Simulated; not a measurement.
Calculated with an electronic-structure code (gas phase, PBE0-D4/def2-TZVP geometries, no zero-point term in ΔE). CCSD(T)/CBS adds triple-zeta CCSD(T) − MP2 to the extrapolated MP2 energy (def2 sets, frozen cores). This one scheme is used for every species. Functionals use def2-TZVPP. B3LYP here is the variant with VWN-RPA as its local correlation; programs differ in this. One conformer a species, not always the lowest. Close contacts that the SMILES don't draw, and that count in the energies: Cl···B 2.22 Å in `B[SiH2]CCl`.

Consider the substitution at a C–Si bond: `B[SiH2]C[SiH3]` + HCl → `B[SiH2]CCl` + SiH₄.

```tsv
level	ΔE (kcal/mol)	difference from CCSD(T)/CBS
PBE0-D4	15.8	-2.2
B3LYP-D4	17.1	-0.9
ωB97X-V	17.1	-0.9
ωB97M-V	16.7	-1.3
PBE	13.5	-4.5
r2SCAN	16.2	-1.8
PBE0	15.7	-2.3
B3LYP	17.2	-0.8
HF/def2-TZVPP	24.1	6.1
MP2/def2-TZVPP	17.8	-0.2
SCS-MP2/def2-TZVPP	18.3	0.3
CCSD/def2-TZVPP	19.8	1.8
CCSD(T)/def2-TZVPP	18.1	0.1
HF/def2-QZVPP	24.3	6.3
MP2/def2-QZVPP	17.8	-0.2
CCSD/CBS(def2)	19.6	1.6
CCSD(T)/CBS	18.0	0
```

Largest T1 diagnostic among the species: 0.011.

In def2-TZVPP, CCSD(T) changes the Hartree–Fock value by −6.0 kcal/mol (the triples alone add −1.6 kcal/mol) and MP2 changes it by −6.3 kcal/mol. From PBE to PBE0 (25 % exact exchange), in def2-TZVPP and without D4, ΔE moves by +2.2 kcal/mol.

CCSD(T)/CBS has its own doubt, a few kJ/mol and more with outer-core shells, so smaller differences from it don't rank the levels.

Wall-clock times of runs on species here (2 to 13 atoms): PBE0-D4/def2-TZVPP single point (4 runs), 0.2 to 4.1 s each; CCSD(T)/def2-TZVPP single point (4 runs), 0.25 s to 1.9 min each. They ran on 2 to 4 threads of Arm Neoverse V1 or Arm Neoverse V2 (where recorded). Some hosts were shared, and the program was a development build.
